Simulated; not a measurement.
Computed with an electronic-structure code on PBE0-D4/def2-TZVP structures; ΔE is electronic, products minus reactants. CBS: MP2 limit from def2 TZ/QZ plus the TZ coupled-cluster correction, frozen cores. DFT in def2-TZVPP. B3LYP here is the variant with VWN-RPA as its local correlation; programs differ in this. One conformer a species, not always the lowest.

Consider the formal exchange of groups at the Si–O bond: `F[SiH2]O[SiH2]F` + `OC1BC1` → `OC1([SiH2]F)BC1` + `O[SiH2]F`.

`F[SiH2]O[SiH2]F`:

Cartesian coordinates in Å:
```
F -1.533 -0.202 -1.824
Si -1.517 0.301 -0.313
O -0.132 -0.164 0.390
Si 1.479 -0.348 0.426
F 2.172 1.001 -0.060
H -1.609 1.775 -0.330
H -2.639 -0.349 0.393
H 1.890 -0.591 1.822
H 1.890 -1.421 -0.503
```

`OC1BC1`:

Cartesian coordinates in Å:
```
O 0.144 1.653 0.435
C -0.363 0.354 0.378
B 0.505 -0.853 0.718
C 0.044 -0.644 -0.721
H -0.277 2.167 -0.261
H -1.427 0.261 0.613
H 1.246 -1.404 1.459
H 0.880 -0.378 -1.372
H -0.752 -1.157 -1.249
```

`OC1([SiH2]F)BC1`:

Z-matrix (Å, degrees):
```
C
Si 1 1.852
C 1 1.550 2 113.0
O 1 1.422 2 113.9 3 135.9
B 1 1.532 2 123.4 3 -66.7
F 2 1.603 1 109.7 3 157.2
H 2 1.483 1 110.7 3 -85.0
H 2 1.486 1 110.2 3 38.2
H 3 1.086 1 116.7 2 2.4
H 3 1.091 1 116.9 2 139.7
H 4 0.962 1 108.0 2 89.4
H 5 1.183 1 146.8 2 -100.1
```

`O[SiH2]F`:

Z-matrix (Å, degrees):
```
Si
F 1 1.596
O 1 1.630 2 111.0
H 1 1.482 2 106.0 3 121.4
H 1 1.474 2 108.2 3 -116.3
H 3 0.958 1 119.1 2 71.8
```

CCSD(T)/CBS gives +115.6 kJ/mol.

Question: Another level gave +109.3 kJ/mol. Which?
A. PBE0/def2-TZVPP
B. B3LYP/def2-TZVPP
C. PBE-D4/def2-TZVPP
D. MP2/def2-TZVPP

Answer: A. PBE0 109.3, MP2/def2-TZVPP 115.6, B3LYP 120.6, PBE-D4 97.0 kJ/mol.

Largest T1 diagnostic among the species: 0.013.

The D4 term adds −4.3 kJ/mol with B3LYP and −2.3 kJ/mol with PBE0; it sums over pairs of atoms, weighted by their polarisabilities, and B3LYP, whose exchange is more repulsive, gets the larger term. From PBE to PBE0 (25 % exact exchange), in def2-TZVPP and without D4, ΔE moves by +9.7 kJ/mol. In def2-TZVPP, CCSD(T) changes the Hartree–Fock value by −31.3 kJ/mol (the triples alone add −5.5 kJ/mol) and MP2 changes it by −31.6 kJ/mol.

CCSD(T)/CBS has its own doubt, a few kJ/mol and more with outer-core shells, so smaller differences from it don't rank the levels.

Wall-clock times of runs on species here (6 to 12 atoms): PBE-D4/def2-TZVPP single point (4 runs), 1.5 to 3.5 s each; PBE0-D4/def2-TZVPP single point (4 runs), 1.4 to 4 s each; PBE0-D4/def2-TZVP relaxation (4 runs), 12 to 72 s each; PBE0-D4/def2-TZVP vibrational analysis (3 runs), 38 s to 2.6 min each; CCSD(T)/def2-TZVPP single point (4 runs), 16 s to 5.7 min each. They ran on 2 to 4 threads of Arm Neoverse V1 (where recorded). Some hosts were shared, and the program was a development build.
